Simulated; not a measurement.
def2 core potentials replace the inner electrons of Sn.

These are PBE-D3(BJ)/def2-SVP run with values and carry that method's errors. No frequencies were computed at this level.

Input:
```yaml
crystal:
  periodic: [false, false, false]
  atoms:
    - { symbol: Sn, position_ang: [-2.108864, 0.621561, 0.619556] }
    - { symbol: Si, position_ang: [-0.781463, -0.721471, 2.395518] }
    - { symbol: Si, position_ang: [-0.588857, 2.259853, -0.75787] }
    - { symbol: Sn, position_ang: [0.425535, -2.401938, 0.825757] }
    - { symbol: Si, position_ang: [0.779847, 0.8534, -2.100866] }
    - { symbol: Sn, position_ang: [2.174348, -0.681555, -0.569075] }
    - { symbol: Si, position_ang: [-3.632409, -0.897124, -0.799825] }
    - { symbol: Si, position_ang: [-2.287793, -2.292279, -2.112205] }
    - { symbol: Si, position_ang: [-0.922702, -3.760273, -0.906796] }
    - { symbol: Sn, position_ang: [-0.74525, -0.703946, -3.44205] }
    - { symbol: Sn, position_ang: [0.837099, 0.815867, 3.59474] }
    - { symbol: Si, position_ang: [0.595959, 3.77154, 0.587365] }
    - { symbol: Sn, position_ang: [2.360918, 2.419433, 1.906134] }
    - { symbol: Si, position_ang: [3.859614, 0.702895, 0.740289] }
    - { symbol: H, position_ang: [-3.137924, 1.626857, 1.541355] }
    - { symbol: H, position_ang: [-1.665532, -1.509584, 3.23648] }
    - { symbol: H, position_ang: [-1.488211, 3.019599, -1.635151] }
    - { symbol: H, position_ang: [1.510629, -3.411497, 1.680357] }
    - { symbol: H, position_ang: [1.662871, 1.652359, -2.943002] }
    - { symbol: H, position_ang: [3.162477, -1.577682, -1.609845] }
    - { symbol: H, position_ang: [-4.533789, -0.057231, -1.577286] }
    - { symbol: H, position_ang: [-4.46853, -1.705663, 0.081782] }
    - { symbol: H, position_ang: [-3.086033, -3.038667, -3.086719] }
    - { symbol: H, position_ang: [-0.011536, -4.582901, -1.690465] }
    - { symbol: H, position_ang: [-1.749918, -4.6608, -0.109885] }
    - { symbol: H, position_ang: [0.144704, -1.493371, -4.655637] }
    - { symbol: H, position_ang: [-1.666771, 0.311884, -4.453873] }
    - { symbol: H, position_ang: [-0.154751, 1.606338, 4.704263] }
    - { symbol: H, position_ang: [1.66536, -0.185333, 4.669189] }
    - { symbol: H, position_ang: [-0.179854, 4.583807, 1.519029] }
    - { symbol: H, position_ang: [1.376331, 4.684442, -0.247313] }
    - { symbol: H, position_ang: [3.247625, 3.358983, 3.045839] }
    - { symbol: H, position_ang: [4.658101, -0.045979, 1.691069] }
    - { symbol: H, position_ang: [4.748767, 1.438476, -0.140859] }
basis:
  gaussian: { orbitals: def2-svp }
hamiltonian:
  xc: pbe
  dispersion: d3bj
relax:
  max_steps: 150
  f_tol: 0.02
scf:
  lower_state_search: "off"
```

Output:

```
Functional definition: PBE
these checks for a lower state are left out or cut short: stability, starts, cluster_reference, orbital_swaps, neighbouring_geometries, increment
4474 factors; their error is unknown
mean field evaluation 1: about -98280.5024 eV, gradient 3.5e1 eV
mean field evaluation 2: about -98278.4493 eV, gradient 4.4e1 eV
mean field evaluation 4: about -98285.2793 eV, gradient 4.2e0 eV
mean field evaluation 8: about -98285.3376 eV, gradient 1.6e-1 eV
mean field evaluation 16: about -98285.0818 eV, gradient 3.7e-4 eV
mean field -98285.08180010 eV, -3611.9101361326 hartree, gradient 3.8e-6 eV, S^2 0.000000; 0 other end points of the search recorded, 0 dependent functions left out
reference -98285.08188649 eV, -3611.9101393074 hartree; 132, 132 occupied and 268, 268 virtual orbitals, 4474 factors
relax step   1: F+E_penalty+E_count = -98287.12346218 eV  Δ(F+E_penalty+E_count) = +0.000e0 eV  max|allowed force component| = 1.326e0 eV/Å  Δτ_max = 0.0000 Å  (21 SCF iters, accepted)
these checks for a lower state are left out or cut short: stability, starts, cluster_reference, orbital_swaps, neighbouring_geometries, increment
4474 factors; their error is unknown
mean field evaluation 32: about -98285.8533 eV, gradient 1.7e-6 eV
mean field -98285.85332147 eV, -3611.9384890200 hartree, gradient 1.7e-6 eV, S^2 0.000000; 0 other end points of the search recorded, 0 dependent functions left out
reference -98285.85340935 eV, -3611.9384922495 hartree; 132, 132 occupied and 268, 268 virtual orbitals, 4474 factors
relax step   2: F+E_penalty+E_count = -98287.86815306 eV  Δ(F+E_penalty+E_count) = -7.447e-1 eV  max|allowed force component| = 4.700e-1 eV/Å  Δτ_max = 0.1948 Å  (24 SCF iters, accepted)
these checks for a lower state are left out or cut short: stability, starts, cluster_reference, orbital_swaps, neighbouring_geometries, increment
4474 factors; their error is unknown
mean field -98285.97997921 eV, -3611.9431436059 hartree, gradient 2.0e-6 eV, S^2 0.000000; 0 other end points of the search recorded, 0 dependent functions left out
reference -98285.98006721 eV, -3611.9431468399 hartree; 132, 132 occupied and 268, 268 virtual orbitals, 4474 factors
relax step   3: F+E_penalty+E_count = -98287.99239984 eV  Δ(F+E_penalty+E_count) = -1.242e-1 eV  max|allowed force component| = 7.566e-2 eV/Å  Δτ_max = 0.1301 Å  (19 SCF iters, accepted)
these checks for a lower state are left out or cut short: stability, starts, cluster_reference, orbital_swaps, neighbouring_geometries, increment
4474 factors; their error is unknown
mean field -98285.98131632 eV, -3611.9431927437 hartree, gradient 1.8e-6 eV, S^2 0.000000; 0 other end points of the search recorded, 0 dependent functions left out
reference -98285.98140446 eV, -3611.9431959831 hartree; 132, 132 occupied and 268, 268 virtual orbitals, 4474 factors
relax step   4: F+E_penalty+E_count = -98287.99629934 eV  Δ(F+E_penalty+E_count) = -3.900e-3 eV  max|allowed force component| = 7.078e-2 eV/Å  Δτ_max = 0.0804 Å  (19 SCF iters, accepted)
these checks for a lower state are left out or cut short: stability, starts, cluster_reference, orbital_swaps, neighbouring_geometries, increment
4474 factors; their error is unknown
mean field -98285.99162759 eV, -3611.9435716759 hartree, gradient 1.7e-6 eV, S^2 0.000000; 0 other end points of the search recorded, 0 dependent functions left out
reference -98285.99171575 eV, -3611.9435749157 hartree; 132, 132 occupied and 268, 268 virtual orbitals, 4474 factors
relax step   5: F+E_penalty+E_count = -98288.00517009 eV  Δ(F+E_penalty+E_count) = -8.871e-3 eV  max|allowed force component| = 1.178e-2 eV/Å  Δτ_max = 0.0422 Å  (19 SCF iters, accepted)
Total energy: -98288.00525825 eV, -3612.0175712379 hartree
Atom 0 at    -2.162172     0.709409     0.718424 Å, force    -0.005648    -0.004055     0.001397 eV/Å
Atom 1 at    -0.771358    -0.775663     2.323874 Å, force     0.004095    -0.000569     0.003374 eV/Å
Atom 2 at    -0.602305     2.156766    -0.771582 Å, force     0.004397    -0.005077     0.005917 eV/Å
Atom 3 at     0.636358    -2.341567     0.809726 Å, force     0.002535     0.000087    -0.002729 eV/Å
Atom 4 at     0.763257     0.813037    -2.138476 Å, force    -0.001977    -0.002200    -0.009629 eV/Å
Atom 5 at     2.327486    -0.704486    -0.729263 Å, force     0.000837     0.000684     0.003097 eV/Å
Atom 6 at    -3.606445    -0.850489    -0.770070 Å, force    -0.006272     0.006841     0.000520 eV/Å
Atom 7 at    -2.234906    -2.195570    -2.128543 Å, force     0.003001     0.002922     0.004104 eV/Å
Atom 8 at    -0.927902    -3.641080    -0.806789 Å, force    -0.000291    -0.011777     0.005338 eV/Å
Atom 9 at    -0.762736    -0.666547    -3.622854 Å, force    -0.002616    -0.000880    -0.001925 eV/Å
Atom 10 at     0.736916     0.694354     3.837551 Å, force    -0.002186    -0.001235    -0.000436 eV/Å
Atom 11 at     0.682296     3.626260     0.545205 Å, force     0.000938     0.009128    -0.001257 eV/Å
Atom 12 at     2.268448     2.333635     2.142941 Å, force    -0.003337    -0.000255     0.002165 eV/Å
Atom 13 at     3.828318     0.803672     0.750230 Å, force     0.004395    -0.001225    -0.002305 eV/Å
Atom 14 at    -3.188639     1.779176     1.626031 Å, force     0.003525    -0.002530     0.001288 eV/Å
Atom 15 at    -1.721681    -1.602201     3.162791 Å, force     0.000043    -0.002355    -0.002479 eV/Å
Atom 16 at    -1.499414     2.973405    -1.676712 Å, force     0.002605     0.003785    -0.000165 eV/Å
Atom 17 at     1.561577    -3.462530     1.763735 Å, force    -0.000601     0.002697    -0.000644 eV/Å
Atom 18 at     1.597738     1.716700    -3.019826 Å, force    -0.000847     0.002788    -0.000227 eV/Å
Atom 19 at     3.275277    -1.681106    -1.811932 Å, force    -0.000299     0.003732     0.001284 eV/Å
Atom 20 at    -4.508911    -0.013776    -1.643400 Å, force    -0.000422    -0.003895    -0.002996 eV/Å
Atom 21 at    -4.477387    -1.710155     0.113747 Å, force     0.000072     0.000108    -0.002789 eV/Å
Atom 22 at    -3.108622    -3.038576    -3.031768 Å, force    -0.001685    -0.001587     0.003887 eV/Å
Atom 23 at    -0.076441    -4.505429    -1.705081 Å, force    -0.006939     0.001030    -0.001537 eV/Å
Atom 24 at    -1.833273    -4.552232    -0.012778 Å, force     0.001572     0.004504    -0.002243 eV/Å
Atom 25 at     0.195608    -1.640265    -4.691005 Å, force     0.000295     0.000960     0.002572 eV/Å
Atom 26 at    -1.802532     0.328108    -4.592225 Å, force     0.003766    -0.001193    -0.002380 eV/Å
Atom 27 at    -0.244605     1.659901     4.894852 Å, force     0.003965    -0.005415    -0.000932 eV/Å
Atom 28 at     1.767478    -0.294546     4.824804 Å, force    -0.004714     0.004282    -0.000607 eV/Å
Atom 29 at    -0.237733     4.492158     1.371923 Å, force     0.002943     0.000478    -0.003921 eV/Å
Atom 30 at     1.494502     4.534791    -0.346577 Å, force    -0.000014    -0.003445     0.002012 eV/Å
Atom 31 at     3.199680     3.469566     3.072685 Å, force     0.000192    -0.000975     0.001060 eV/Å
Atom 32 at     4.685452    -0.039145     1.662614 Å, force    -0.000280     0.003409     0.000043 eV/Å
Atom 33 at     4.746669     1.624426    -0.122252 Å, force    -0.001049     0.001235     0.001142 eV/Å
Dipole moment:     0.031888    -0.009300     0.022765 e Å
Checks for a lower state left out: stability, starts, cluster_reference, orbital_swaps, neighbouring_geometries, increment
```

Cost: about 2.4 core-minutes (a rough figure).
